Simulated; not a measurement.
Coupled-cluster diagnostics for diborane 1,1-di Et (C₄H₁₄B₂).

Geometry of the singlet (B3LYP-D4/def2-SVP):

```xyz
20

B     0.0530   -0.3425    0.1543
B    -0.4976   -1.9194   -0.5341
C    -0.9312    0.8981    0.2804
C    -2.3911    0.7237   -0.1478
C     1.5674   -0.2357    0.6307
C     2.3659    0.8625   -0.0906
H    -0.5245   -1.4654    0.6870
H    -1.6293   -2.0721   -0.9082
H     0.3098   -2.8094   -0.5987
H    -0.0071   -0.8637   -1.1157
H    -0.8843    1.2357    1.3344
H    -0.4747    1.7331   -0.2851
H    -2.9717    1.6497   -0.0065
H    -2.4717    0.4438   -1.2107
H    -2.8924   -0.0704    0.4293
H     2.0840   -1.2035    0.5173
H     1.5641   -0.0212    1.7168
H     3.4099    0.9061    0.2593
H     1.9263    1.8605    0.0686
H     2.3950    0.6902   -1.1804
```

Correlated methods freeze 6 core orbitals. Another isomer (singlet) lies 0.91 eV lower at PBE0-D4/def2-TZVP; other spin states weren't run for this one.

Problem. Estimate the CCSD(T) correlation energy, the shares of MP2 and (T), T1 and the reference's ⟨S²⟩ for: charge 0, singlet, own geometry in def2-SVP; and the rough time on 4 threads of Intel Xeon on a shared host.

Solution. 
| state | basis | correlation (eV) | MP2 share (%) | (T) share (%) | T1 | ⟨S²⟩ (pure) | wall time |
| --- | --- | --- | --- | --- | --- | --- | --- |
| charge 0, singlet, own geometry | def2-SVP | -24.726 | 87.1 | 2.9 | 0.008 | 0.00 (0.00) | 25 s |
Customary marks for T1 are 0.02 (closed shells), 0.045 (open shells) and about 0.05 (3d metals). T1 stays under 0.02 throughout.
